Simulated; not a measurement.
Trial structure: Cu2H2, start arrangement: linear.

```xyz
4

Cu     0.0000     0.0000    -1.3200
Cu     0.0000     0.0000     1.3200
H      0.0000     0.0000    -2.9500
H      0.0000     0.0000     2.9500
```
Charge 0, spin multiplicity 1.

Question: Does this structure survive relaxation with PBE/def2-TZVP, restricted, and what comes out?

Answer: After 6 energy evaluations the energy has fallen by 4.39 kcal/mol and the network of the start is kept, and the end is a linear chain H–Cu–Cu–H. The end point (D∞h): saddle of order 4, 560i, 560i, 292i, 292i cm⁻¹. The lowest imaginary mode moves mainly H4, H3. The symmetry of the start probably held the run here.
Followed downhill from there, the structure relaxes by a further 20.6 kcal/mol and now the bonds are those of the previous point: a trans-bent chain H–Cu–Cu–H (now against before: Cu–Cu 2.34 against 2.79 Å; sorted bond angles differing by up to 69°). The end point (C2h): first-order saddle, 176i cm⁻¹. The lowest imaginary mode moves mainly H4, H3.
Displaced along the imaginary mode, the structure relaxes by a further 10.6 kcal/mol and now the atoms rearrange to a network that is planar, 4 bonds (1 Cu with 2 neighbours, 1 Cu with 3 neighbours, 1 H with 2 neighbours). Newly counted as bonds: Cu1–H4 (3.19 → 1.66 Å). The end point (Cs): minimum.

Final geometry:
```xyz
4

Cu     0.0000    -0.3288    -0.6464
Cu     0.0000     0.7985     1.4510
H      0.0000    -0.2230    -2.1694
H      0.0000    -0.6917     0.9766
```

Bonds are judged by distance (1.2 times the sum of covalent radii, 1.32 for bridging hydrogen, 1.5 where pieces are held stiffly; atoms across a flat four-ring of two O, N, S or halogen bridges, and doubly bridged s-block atoms, are not joined).
